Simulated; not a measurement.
A set of 12 reactions (ligand exchange), with CCSD(T)/CBS values in kJ/mol:

| reaction | ΔE |
| --- | --- |
| `B[Si](F)(F)[SiH3]` + `OC(O)(O)F` → `OC(O)(F)O[SiH3]` + `B[SiH](F)F` | -95.5 |
| `N=C=C[O][AlH2]` + `O[Si](O)(O)O` → `O[Si](O)(O)[O][AlH2]` + `N=C=CO` | -18.9 |
| `C[CH2][Mg][CH3]` + HCl → `[CH3][Mg][Cl]` + `CC` | -242.3 |
| `[NH2][GeH2][S]CF` + `N[SiH](O)Cl` → `[NH2][GeH2][O][SiH](N)Cl` + `FCS` | -4.4 |
| `FB([SiH3])C[SiH3]` + `[CH3][AlH][SH]` → `[CH3][AlH][S][SiH3]` + `CB(F)[SiH3]` | -51.1 |
| `F[SiH2][AlH2]` + `OCF` → `FCO[SiH2]F` + `[AlH3]` | -112.5 |
| `[F][Al]([SH])[Br]` + CH₃NH₂ → `C[NH][Al]([F])[Br]` + H₂S | 18.4 |
| `[CH3][Al]([CH3])[OH]` + H–F → `[CH3][Al]([CH3])[F]` + H₂O | -53.6 |
| `CO[SiH2]S[SiH2]Cl` + H–F → `CO[SiH2]F` + `S[SiH2]Cl` | -78.6 |
| `C=C[SiH](O)O[SiH2]O` + `CN[SiH2]F` → `CN([SiH2]O)[SiH2]F` + `C=C[SiH](O)O` | 56.5 |
| `[NH2][AlH][SiH2]O` + H–F → `O[SiH2][AlH][F]` + NH₃ | -89.7 |
| `[SiH3][O][Sn][Cl]` + `OB(Cl)CF` → `FCB(Cl)O[SiH3]` + `[OH][Sn][Cl]` | 12.6 |

Computed with an electronic-structure code on PBE0-D4/def2-TZVP structures; ΔE is electronic, products minus reactants. CBS: MP2 limit from def2 TZ/QZ plus the TZ coupled-cluster correction, frozen cores. This one scheme is used for every species. Functionals use def2-TZVPP. Elements past krypton have def2 core potentials. For Br, Ge, Mg, Sn outer-core shells are correlated without core-valence functions, which leaves a few kJ/mol of doubt a bond. Scalar relativity is left out up to krypton. One conformer a species, not always the lowest.

Task: Give the mean, mean absolute and largest difference (level minus CCSD(T)/CBS, kJ/mol) for: PBE0-D4, ωB97X-V, ωB97M-V, PBE, r2SCAN, PBE0, MP2/def2-TZVPP, SCS-MP2/def2-TZVPP, CCSD/def2-TZVPP, HF/def2-QZVPP, MP2/def2-QZVPP, HF/CBS(def2), MP2/CBS(def2), CCSD/CBS(def2). (Best estimate.)

Result: The calculation gave: 
```json
{"level": "PBE0-D4", "mean": "5.2", "mean absolute": "6.0", "largest": "21.2"}
{"level": "ωB97X-V", "mean": "-1.2", "mean absolute": "2.8", "largest": "-7.8"}
{"level": "ωB97M-V", "mean": "-1.3", "mean absolute": "2.2", "largest": "-5.5"}
{"level": "PBE", "mean": "6.5", "mean absolute": "8.4", "largest": "31.1"}
{"level": "r2SCAN", "mean": "0.1", "mean absolute": "4.3", "largest": "10.6"}
{"level": "PBE0", "mean": "4.1", "mean absolute": "5.9", "largest": "21.2"}
{"level": "MP2/def2-TZVPP", "mean": "-1.4", "mean absolute": "3.4", "largest": "-10.6"}
{"level": "SCS-MP2/def2-TZVPP", "mean": "-3.7", "mean absolute": "4.6", "largest": "-12.8"}
{"level": "CCSD/def2-TZVPP", "mean": "-1.9", "mean absolute": "3.3", "largest": "-10.5"}
{"level": "HF/def2-QZVPP", "mean": "-12.3", "mean absolute": "15.6", "largest": "-40.5"}
{"level": "MP2/def2-QZVPP", "mean": "-1.6", "mean absolute": "3.1", "largest": "-10.6"}
{"level": "HF/CBS(def2)", "mean": "-12.4", "mean absolute": "15.7", "largest": "-40.8"}
{"level": "MP2/CBS(def2)", "mean": "-1.1", "mean absolute": "3.6", "largest": "-9.6"}
{"level": "CCSD/CBS(def2)", "mean": "-1.6", "mean absolute": "2.2", "largest": "-6.3"}
```

The largest T1 diagnostic in the set is 0.017, for `[OH][Sn][Cl]` (customary mark 0.02).

CCSD(T)/CBS is a level of theory with its own doubt, and the functionals carry their triple-zeta basis error, so these figures describe this set and don't rank the functionals.

Wall-clock times of runs on species here (2 to 15 atoms): PBE0-D4/def2-TZVPP single point (46 runs), 0.15 to 30 s each on 2 to 4 threads, plus one NVIDIA H100 GPU for 4 of the runs; B97M-V/def2-TZVPP single point (39 runs), 0.45 to 29 s each on 2 to 4 threads, plus one NVIDIA H100 GPU for one of the runs; wB97M-V/def2-TZVPP single point (46 runs), 0.55 to 44 s each on 2 to 4 threads, plus one NVIDIA H100 GPU for 4 of the runs; MP2/def2-QZVPP single point (34 runs), 4.3 to 64 s each on 2 to 4 threads, plus one NVIDIA H100 GPU for 5 of the runs; PBE0-D4/def2-TZVP relaxation (46 runs), 0.6 s to 6.1 min each on 2 to 4 threads, plus one NVIDIA H100 GPU for 5 of the runs; PBE0-D4/def2-TZVP vibrational analysis (38 runs), 0.8 s to 6 min each on 2 to 4 threads, plus one NVIDIA H100 GPU for one of the runs. They ran on various AMD EPYC, Arm Neoverse and Intel Xeon processors (where recorded). Some hosts and some GPUs were shared, and the program was a development build.
